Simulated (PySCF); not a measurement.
A PySCF script (with the pyscf-properties extension) for the NMR shieldings of `C=[C]1CC[O][Ge@@H]1[Cl]`, C₄H₇ClGeO, on a GFN2-xTB geometry:

```python
import basis_set_exchange as bse
import numpy as np
from pyscf import gto, dft
from pyscf.prop import nmr

atoms = """
C     2.011063   -0.053950    0.703072
C     0.800893    0.039617    0.182487
C    -0.006713   -1.088702   -0.387419
C    -1.492683   -0.774684   -0.153207
O    -1.770062    0.592856   -0.381115
Ge   -0.365155    1.635874    0.000207
Cl   -0.082387    2.895700   -1.656145
H     2.535709    0.806760    1.082448
H     2.530339   -0.999783    0.763278
H     0.258848   -2.053043    0.045557
H     0.172958   -1.124060   -1.466535
H    -2.125925   -1.350299   -0.833899
H    -1.763865   -1.035575    0.876513
H    -0.703700    2.508816    1.202592
"""
names = dict.fromkeys(["C", "O", "Ge", "Cl", "H"], "pcSseg-1")
basis = {el: gto.basis.parse(bse.get_basis(n, elements=[el], fmt="nwchem")) for el, n in names.items()}
mol = gto.M(atom=atoms, basis=basis, charge=0, verbose=0)
mf = dft.RKS(mol, xc="PBE0")
mf.grids.level = 2
mf.grids.alignment = dft.numint.BLKSIZE   # the property module wants whole blocks of grid points
mf.conv_tol = 1e-9
mf.kernel()

calc = nmr.RKS(mf)   # GIAO
C = mf.mo_coeff
Co = C[:, mf.mo_occ > 0]
resp = mf.gen_response(singlet=True, hermi=2)
def vind(x):   # induced exchange potential for any number of trial vectors
    d = np.einsum("pi,xij,qj->xpq", C, 2 * x.reshape(-1, C.shape[1], Co.shape[1]), Co, optimize=True)
    return np.einsum("xpq,pi,qj->xij", resp(d - d.transpose(0, 2, 1)), C, Co, optimize=True).ravel()
mo1, _ = nmr.rhf.solve_mo1(calc, with_cphf=vind)
sigma = calc.kernel(mo1)
for i, s in enumerate(sigma):   # ppm
    print("%2d %-2s %9.2f" % (i, mol.atom_pure_symbol(i), np.trace(s) / 3))
```

Q: What does it print?

A: 
```
 0 C      55.53
 1 C      27.49
 2 C     144.13
 3 C     116.01
 4 O     258.09
 5 Ge   1266.11
 6 Cl    910.80
 7 H      25.74
 8 H      25.30
 9 H      29.36
10 H      28.80
11 H      27.17
12 H      27.85
13 H      25.27
```

These numbers come from an equivalent density-fitted implementation of the same equations, which agrees with the script to about 0.01 ppm for H and up to a few tenths of a ppm for heavy atoms, so last digits may differ.

Relativistic effects, spin–orbit coupling among them, are left out; they matter for Ge and for the light atoms bonded to it.

Size and cost of the density-fitted run: 185 basis functions, 39 s wall time on 1 thread of an Arm Neoverse V1, shared host; peak memory 0.78 GiB.
